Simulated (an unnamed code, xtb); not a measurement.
One start relaxed at several levels (xtb for GFN2-xTB, else the unnamed code in def2-TZVP; the unnamed code runs restricted): C2H10OSi2 (intended: SMILES C[SiH2][Si@@H](C)O), torsions set: C1-Si2-Si3-O5 = -120 deg, H6-C1-Si2-Si3 = 180 deg, Si2-Si3-C4-H12 = 180 deg.

```xyz
15

C      1.0133     1.7779    -1.2847
Si     0.2088     0.0952    -1.2300
Si     0.0477    -0.5722     0.8944
C     -1.7488    -0.8516     1.3149
O      0.9171    -2.0371     1.1025
H      1.0956     2.1139    -2.3386
H      2.0257     1.7179    -0.8350
H      0.3965     2.5007    -0.7122
H     -1.1349     0.1737    -1.8216
H      1.0282    -0.8649    -1.9836
H      0.6035     0.4627     1.7788
H     -1.8335    -1.1835     2.3700
H     -2.1676    -1.6314     0.6464
H     -2.3117     0.0946     1.1784
H      1.8601    -1.7960     0.9200
```
Charge 0, spin multiplicity 1.

Bonds are judged by distance (1.2 times the sum of covalent radii, 1.32 for bridging hydrogen, 1.5 where pieces are held stiffly; atoms across a flat four-ring of two O, N, S or halogen bridges, and doubly bridged s-block atoms, are not joined).

```json
[
 {"level": "GFN2-xTB", "first stationary point": "minimum", "lowering from it (kcal/mol)": "0.0", "final structure": "same bonds", "point group": "C1", "C–Si bonds (Å)": "1.897 to 1.899", "O–Si bonds (Å)": "1.636", "Si–Si bonds (Å)": "2.312", "lowest mode (cm⁻¹)": "20", "rough cost (core-s, shared machine)": "-"},
 {"level": "PBE", "first stationary point": "minimum", "lowering from it (kcal/mol)": "0.0", "final structure": "same bonds", "point group": "C1", "C–Si bonds (Å)": "1.875 to 1.893", "O–Si bonds (Å)": "1.679", "Si–Si bonds (Å)": "2.364", "lowest mode (cm⁻¹)": "40", "rough cost (core-s, shared machine)": "700"},
 {"level": "PBE0", "first stationary point": "minimum", "lowering from it (kcal/mol)": "0.0", "final structure": "same bonds", "point group": "C1", "C–Si bonds (Å)": "(withheld)", "O–Si bonds (Å)": "(withheld)", "Si–Si bonds (Å)": "(withheld)", "lowest mode (cm⁻¹)": "41", "rough cost (core-s, shared machine)": "1000"}
]
```

Question: Estimate the withheld PBE0 entries.

Answer: 
- PBE0, C–Si bonds (Å): 1.863 to 1.881
- PBE0, O–Si bonds (Å): 1.660
- PBE0, Si–Si bonds (Å): 2.355

GFN2-xTB: Another start of this set ends 0.77 kcal/mol lower at this level (same bonds; that end against this one: sorted bond angles differing by up to 9°; C–Si–O–H torsions 51° against 180°; C1).
